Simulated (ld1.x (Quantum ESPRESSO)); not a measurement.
# Varying the ultrasoft potential for Gd (Z = 64)

Base potential:

- Element: Gd
- Generator: ld1.x (Quantum ESPRESSO) 7.5
- Type: ultrasoft
- Functional: PW91
- Relativity: scalar-relativistic
- Frozen core: [Kr]
- Valence charge: 28
- Reference configuration: 4d10 4f7 5s2 5p6 5d1 6s0 6p0 (charge +2)
- Partial waves: 5s (bound): rcut 1.70, rcutus 1.75 bohr; 6s (bound, empty): rcut 1.70, rcutus 1.75 bohr; 5p (bound): rcut 2.30, rcutus 2.70 bohr; 6p (bound, empty): rcut 2.30, rcutus 2.70 bohr; 4d (bound): rcut 0.90, rcutus 1.00 bohr; 5d (bound): rcut 0.90, rcutus 1.00 bohr; 4f (bound): rcut 0.85, rcutus 1.15 bohr; 4f channel at 2.4 Ry: rcut 0.85, rcutus 1.15 bohr
- Local potential: all-electron potential smoothed inside 2.30 bohr (lloc = -1)
- Core correction: Bessel-smoothed model core, default radius (core density twice the valence density)
- Augmentation charge: PSQ, inside the norm-conserving radii

Cutoffs, loose and tight: the cutoffs (Ry, on a coarse ladder) from which the occupation-weighted sum of valence levels, in a spherical-Bessel basis at the reference potential, stays within 10 and 1 mRy of its value at 400 Ry. They do not see the model core or the augmentation charge, which bear on the density cutoff. Test errors are all-electron minus pseudo excitation energies from the reference, over the configurations 4d10 4f7 5s2 5p6 5d1 6s2 6p0; 4d10 4f7 5s2 5p6 5d1 6s1 6p0; 4d10 4f7 5s2 5p6 5d0 6s0 6p0; 4d10 4f7 5s2 5p6 5d0 6s2 6p0; 4d10 4f6 5s2 5p6 5d2 6s1 6p0; 4d10 4f7 5s1 5p6 5d1 6s2 6p0; 4d10 4f7 5s2 5p6 5d2 6s1 6p0. A dash means not determined; rows that change the core or the reference have their own tests.

Cutoffs are not given where the Bessel-basis levels miss the radial ones by over 6 mRy, ghosts where they miss by over 20 mRy; a channel whose overlap is not positive is not tested.

A file whose overlap is not positive is unfit for use, and its test errors describe a broken file.

```csv
change,outcome,"cutoff, loose","cutoff, tight",bound ghosts,largest test error (meV)
base,"generated, overlap not positive",–,–,not determined (overlap not positive),"test run stopped at test 2 of 7 (negative rho), 1 before it not solved"
"all radii but the core radius scaled by about 0.76 (s 1.32, p 2.04, d 0.76, f 0.88 bohr, rcut 1.30/1.74/0.68/0.64); local potential all-electron potential smoothed inside 1.74 bohr (lloc = -1)",generated,300 Ry,over 300 Ry,none,-83
"all radii but the core radius scaled by about 0.84 (s 1.46, p 2.26, d 0.84, f 0.96 bohr, rcut 1.42/1.92/0.76/0.72); local potential all-electron potential smoothed inside 1.92 bohr (lloc = -1)",generated,260 Ry,over 300 Ry,none,-97
"all radii but the core radius scaled by about 0.90 (s 1.58, p 2.44, d 0.90, f 1.04 bohr, rcut 1.54/2.08/0.82/0.76); local potential all-electron potential smoothed inside 2.08 bohr (lloc = -1)","generated, overlap not positive",–,–,not determined (overlap not positive),test run stopped at test 1 of 7 (negative rho)
"all radii but the core radius scaled by about 0.96 (s 1.68, p 2.60, d 0.96, f 1.10 bohr, rcut 1.64/2.22/0.86/0.82); local potential all-electron potential smoothed inside 2.22 bohr (lloc = -1)",failed: chargeps: negative rho,–,–,–,–
"all radii but the core radius scaled by about 1.11 (s 1.94, p 2.98, d 1.10, f 1.28 bohr, rcut 1.88/2.54/1.00/0.94); local potential all-electron potential smoothed inside 2.54 bohr (lloc = -1)","generated, overlap not positive",–,–,not determined (overlap not positive),+341
"all radii but the core radius scaled by about 1.18 (s 2.06, p 3.18, d 1.18, f 1.36 bohr, rcut 2.00/2.70/1.06/1.00); local potential all-electron potential smoothed inside 2.70 bohr (lloc = -1)","generated, overlap not positive",–,–,not determined (overlap not positive),+454
"all radii but the core radius scaled by about 1.25 (s 2.18, p 3.38, d 1.26, f 1.44 bohr, rcut 2.12/2.88/1.12/1.06); local potential all-electron potential smoothed inside 2.88 bohr (lloc = -1)",failed: chargeps: negative rho,–,–,–,–
"all radii but the core radius scaled by about 1.32 (s 2.32, p 3.58, d 1.32, f 1.52 bohr, rcut 2.26/3.04/1.20/1.12); local potential all-electron potential smoothed inside 3.04 bohr (lloc = -1)",failed: chargeps: negative rho,–,–,–,–
"all radii but the core radius scaled by about 1.40 (s 2.44, p 3.78, d 1.40, f 1.60 bohr, rcut 2.38/3.22/1.26/1.18); local potential all-electron potential smoothed inside 3.22 bohr (lloc = -1)",failed: compute_chi: n is too large,–,–,–,–
```

Reading the sweep of the scale of all radii but the core radius (base = 1) (base included, trends over the rows without a ghost): The generation fails at 0.96, 1.25, 1.32, 1.4.

Timing: 10 timed runs behind this (4 unconverged or failed) lasted 0.19 to 5.7 s of wall time each (median 3.8 s), on one thread (processor not recorded).
